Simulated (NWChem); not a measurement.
System: CH$_{4}$GeN$_{2}$O; SMILES [N]1[Ge@H]([O]C=1)[NH2]

Input file for NWChem:

```
start job
memory heap 200 mb stack 900 mb global 1100 mb
geometry units angstroms noautoz
  N     -0.193784     1.768383    -0.806665
  Ge     0.143181     0.364600     0.243509
  N      0.982593    -1.124664    -0.514654
  C     -0.122153    -1.749454    -0.287026
  O     -1.136116    -1.072301     0.255612
  H     -0.594350     2.618582    -0.428920
  H     -0.417783     1.627856    -1.784975
  H      0.417963     0.847621     1.669178
  H     -0.296555    -2.816023    -0.507504
end
basis spherical
  N library 6-31g*
  Ge library 6-31g*
  C library 6-31g*
  O library 6-31g*
  H library 6-31g*
end
dft
  xc b3lyp
  iterations 150
  mulliken
end
task dft energy
```

Output (shortened):

```
             Northwest Computational Chemistry Package (NWChem) 7.3.0
             --------------------------------------------------------

 C1  symmetry detected

                             Geometry "geometry" -> ""
                             -------------------------

 Output coordinates in angstroms (scale by  1.889725989 to convert to a.u.)

  No.       Tag          Charge          X              Y              Z
 ---- ---------------- ---------- -------------- -------------- --------------
    1 N                    7.0000    -0.02301553     1.79935833    -0.74447490
    2 Ge                  32.0000     0.03369579     0.36863851     0.32175311
    3 N                    7.0000     1.15444530    -1.04867561    -0.16040053
    4 C                    6.0000     0.07191831    -1.73072056    -0.32037179
    5 O                    8.0000    -1.09896332    -1.12258372    -0.11957601
    6 H                    1.0000    -0.57073717     2.61428658    -0.49572663
    7 H                    1.0000     0.08947628     1.69060770    -1.74574047
    8 H                    1.0000    -0.19446911     0.80255053     1.77123842
    9 H                    1.0000     0.03765287    -2.79366311    -0.61290392

 Effective nuclear repulsion energy (a.u.)     376.4418009272

                                 NWChem DFT Module
                                 -----------------

 Summary of "ao basis" -> "ao basis" (spherical)
 ------------------------------------------------------------------------------
       Tag                 Description            Shells   Functions and Types
 ---------------- ------------------------------  ------  ---------------------
 N                           6-31g*                  6       14   3s2p1d
 Ge                          6-31g*                 12       32   5s4p3d
 C                           6-31g*                  6       14   3s2p1d
 O                           6-31g*                  6       14   3s2p1d
 H                           6-31g*                  2        2   2s

            General Information
            -------------------
          SCF calculation type: DFT
          Wavefunction type:  closed shell.
          No. of atoms     :     9
          No. of electrons :    64
           Alpha electrons :    32
            Beta electrons :    32
          Charge           :     0
          Spin multiplicity:     1
          Use of symmetry is: off; symmetry adaption is: off
          Maximum number of iterations: 150
          AO basis - number of functions:    96
                     number of shells:    44
          Convergence on energy requested:  1.00D-06
          Convergence on density requested:  1.00D-05
          Convergence on gradient requested:  5.00D-04

              XC Information
              --------------
                         B3LYP Method XC Potential
                     Hartree-Fock (Exact) Exchange  0.200
                        Slater Exchange Functional  0.800 local
                    Becke 1988 Exchange Functional  0.720 non-local
              Lee-Yang-Parr Correlation Functional  0.810
                  VWN I RPA Correlation Functional  0.190 local

             Grid Information
             ----------------
          Grid used for XC integration:  medium
          Radial quadrature: Mura-Knowles
          Angular quadrature: Lebedev.
          Tag              B.-S. Rad. Rad. Pts. Rad. Cut. Ang. Pts.
          ---              ---------- --------- --------- ---------
          N                   0.65       49          11.0       434
          Ge                  1.25      112           9.0       590
          C                   0.70       49          11.0       434
          O                   0.60       49          10.0       434
          H                   0.35       45          12.0       434
          Grid pruning is: on
          Number of quadrature shells:   488
          Spatial weights used:  Erf1

      Superposition of Atomic Density Guess
      -------------------------------------

 Sum of atomic energies:       -2298.01644950

      Non-variational initial energy
      ------------------------------

 Total energy =   -2300.305995
 1-e energy   =   -3947.132387
 2-e energy   =    1270.384592
 HOMO         =      -0.345139
 LUMO         =       0.031825

     ---------------------------------------------
      Total Density - Mulliken Population Analysis
     ---------------------------------------------

    Atom       Charge   Shell Charges
 -----------   ------   -------------------------------------------------------
    1 N    7     8.15   2.00  0.82  2.64  0.80  1.88  0.01
    2 Ge  32    30.86   2.00  2.00  6.00  2.00  5.99  1.05  1.32  0.12  0.17  6.89  2.97  0.35
    3 N    7     7.95   2.00  0.87  2.53  0.93  1.59  0.03
    4 C    6     5.30   2.00  0.70  1.55  0.44  0.53  0.09
    5 O    8     8.85   2.00  0.94  3.05  0.95  1.90  0.02
    6 H    1     0.55   0.41  0.15
    7 H    1     0.56   0.41  0.15
    8 H    1     0.96   0.43  0.53
    9 H    1     0.81   0.47  0.34

   convergence    iter        energy       DeltaE   RMS-Dens  Diis-err
 ---------------- ----- ----------------- --------- --------- ---------
 d= 0,ls=0.0,diis     1  -2301.8541918444 -2.68D+03  1.77D-02  1.07D+00
 d= 0,ls=0.0,diis     2  -2301.7567513090  9.74D-02  9.68D-03  2.14D+00
 d= 0,ls=0.0,diis     3  -2301.9792138492 -2.22D-01  2.61D-03  5.60D-02
 d= 0,ls=0.0,diis     4  -2301.9790199071  1.94D-04  1.60D-03  5.98D-02
 d= 0,ls=0.0,diis     5  -2301.9851021564 -6.08D-03  3.09D-04  1.65D-03
  Resetting Diis
 d= 0,ls=0.0,diis     6  -2301.9852571739 -1.55D-04  5.40D-05  3.35D-05
 d= 0,ls=0.0,diis     7  -2301.9852601456 -2.97D-06  4.57D-05  1.10D-05
 d= 0,ls=0.0,diis     8  -2301.9852582061  1.94D-06  2.89D-05  2.91D-05
 d= 0,ls=0.0,diis     9  -2301.9852612790 -3.07D-06  2.82D-06  1.42D-07
 d= 0,ls=0.0,diis    10  -2301.9852612954 -1.64D-08  7.07D-07  3.54D-09

         Total DFT energy =    -2301.985261295394
      One electron energy =    -3949.393448339526
           Coulomb energy =     1379.439528131894
    Exchange-Corr. energy =     -108.473142015008
 Nuclear repulsion energy =      376.441800927247

 Numeric. integr. density =       63.999996216796

                       DFT Final Molecular Orbital Analysis
                       ------------------------------------

 Vector   30  Occ=2.000000D+00  E=-2.879336D-01
              MO Center=  4.0D-02,  1.4D+00, -6.0D-01, r^2= 2.2D+00
   Bfn.  Coefficient  Atom+Function         Bfn.  Coefficient  Atom+Function
  ----- ------------  ---------------      ----- ------------  ---------------
     3      0.477419  1 N  px                 7      0.397598  1 N  px
     4      0.235987  1 N  py                 8      0.192379  1 N  py
    78      0.145456  5 O  py                25      0.144710  2 Ge px
    52     -0.138413  3 N  s                 82      0.106460  5 O  py
    49     -0.094538  3 N  px                 5      0.093606  1 N  pz

 Vector   31  Occ=2.000000D+00  E=-2.563431D-01
              MO Center=  2.7D-01, -1.1D+00, -2.1D-01, r^2= 2.0D+00
   Bfn.  Coefficient  Atom+Function         Bfn.  Coefficient  Atom+Function
  ----- ------------  ---------------      ----- ------------  ---------------
    51      0.385469  3 N  pz                79     -0.367511  5 O  pz
    83     -0.293861  5 O  pz                55      0.287413  3 N  pz
    49     -0.222036  3 N  px                77     -0.181133  5 O  px
    53     -0.155051  3 N  px                81     -0.146030  5 O  px
    65      0.138971  4 C  pz                25      0.130432  2 Ge px

 Vector   32  Occ=2.000000D+00  E=-2.516630D-01
              MO Center=  4.3D-01, -1.0D+00, -1.1D-01, r^2= 2.4D+00
   Bfn.  Coefficient  Atom+Function         Bfn.  Coefficient  Atom+Function
  ----- ------------  ---------------      ----- ------------  ---------------
    49      0.359861  3 N  px                77      0.266803  5 O  px
    53      0.252575  3 N  px                50     -0.235626  3 N  py
    81      0.215205  5 O  px                78      0.199318  5 O  py
    79     -0.197951  5 O  pz                83     -0.163047  5 O  pz
    51      0.160406  3 N  pz                25     -0.155781  2 Ge px

 Vector   33  Occ=0.000000D+00  E= 2.193698D-03
              MO Center= -1.3D-01, -7.0D-02, -3.2D-03, r^2= 4.5D+00
   Bfn.  Coefficient  Atom+Function         Bfn.  Coefficient  Atom+Function
  ----- ------------  ---------------      ----- ------------  ---------------
     6      0.539229  1 N  s                 29      0.442515  2 Ge px
    69     -0.388806  4 C  pz                25      0.371695  2 Ge px
    65     -0.337941  4 C  pz                31      0.313166  2 Ge pz
    30     -0.252896  2 Ge py                80      0.250541  5 O  s
    27      0.225105  2 Ge pz                28     -0.219725  2 Ge s

 Vector   34  Occ=0.000000D+00  E= 1.054639D-02
              MO Center=  4.3D-01,  4.6D-01,  8.4D-02, r^2= 4.5D+00
   Bfn.  Coefficient  Atom+Function         Bfn.  Coefficient  Atom+Function
  ----- ------------  ---------------      ----- ------------  ---------------
     6      0.718185  1 N  s                 29     -0.485737  2 Ge px
    25     -0.428145  2 Ge px                52      0.381832  3 N  s
    28     -0.353344  2 Ge s                 30     -0.337485  2 Ge py
    90     -0.283457  6 H  s                 69     -0.240301  4 C  pz
    80     -0.235493  5 O  s                 65     -0.204446  4 C  pz

 Vector   35  Occ=0.000000D+00  E= 2.803138D-02
              MO Center= -1.4D-01, -1.7D-02,  1.3D-01, r^2= 4.6D+00
   Bfn.  Coefficient  Atom+Function         Bfn.  Coefficient  Atom+Function
  ----- ------------  ---------------      ----- ------------  ---------------
    24      0.647596  2 Ge s                 94      0.636573  8 H  s
     6      0.631464  1 N  s                 28     -0.609338  2 Ge s
    69      0.335586  4 C  pz                92     -0.298826  7 H  s
    65      0.262101  4 C  pz                90     -0.260156  6 H  s
    96      0.256148  9 H  s                 54      0.223362  3 N  py

     ---------------------------------------------
      Total Density - Mulliken Population Analysis
     ---------------------------------------------

    Atom       Charge   Shell Charges
 -----------   ------   -------------------------------------------------------
    1 N    7     7.76   2.00  0.77  2.53  0.80  1.64  0.02
    2 Ge  32    31.51   2.00  2.00  6.00  2.00  5.99  1.23  1.81  0.04  0.15  6.87  2.94  0.49
    3 N    7     7.43   2.00  0.82  2.35  0.94  1.29  0.03
    4 C    6     5.69   2.00  0.71  1.97  0.37  0.54  0.10
    5 O    8     8.50   2.00  0.91  2.88  0.98  1.71  0.02
    6 H    1     0.66   0.50  0.16
    7 H    1     0.65   0.50  0.15
    8 H    1     0.96   0.48  0.47
    9 H    1     0.85   0.53  0.32

     -------------------------------------------
      Total Density - Lowdin Population Analysis
     -------------------------------------------

    Atom       Charge   Shell Charges
 -----------   ------   -------------------------------------------------------
    1 N    7     7.55   1.99  0.69  2.37  0.56  1.91  0.04
    2 Ge  32    31.55   2.00  2.00  5.99  1.97  5.89  0.77  1.56  0.29  0.54  6.67  3.08  0.79
    3 N    7     7.33   1.99  0.74  2.20  0.62  1.70  0.07
    4 C    6     5.97   1.98  0.53  1.75  0.37  1.10  0.23
    5 O    8     8.30   1.99  0.87  2.73  0.69  1.96  0.05
    6 H    1     0.74   0.47  0.27
    7 H    1     0.73   0.46  0.27
    8 H    1     0.97   0.47  0.50
    9 H    1     0.87   0.50  0.37

     Multipole analysis of the density
     ---------------------------------

     L   x y z        total         alpha         beta         nuclear
     -   - - -        -----         -----         ----         -------
     0   0 0 0      0.000000    -32.000000    -32.000000     64.000000

     1   1 0 0     -0.539294     -0.269647     -0.269647     -0.000000
     1   0 1 0      1.017206      0.508603      0.508603      0.000000
     1   0 0 1     -0.097336     -0.048668     -0.048668     -0.000000

     2   2 0 0    -35.077018    -52.240376    -52.240376     69.403735
     2   1 1 0     -1.205986      0.908158      0.908158     -3.022302
     2   1 0 1      0.258979      0.410009      0.410009     -0.561038
     2   0 2 0    -25.298865   -157.109163   -157.109163    288.919461
     2   0 1 1     -0.491995      1.748273      1.748273     -3.988541
     2   0 0 2    -26.998847    -40.120115    -40.120115     53.241383
```

Level: B3LYP/6-31G* (spherical d). All runs use the structure optimised with PBE0/def2-SVP.
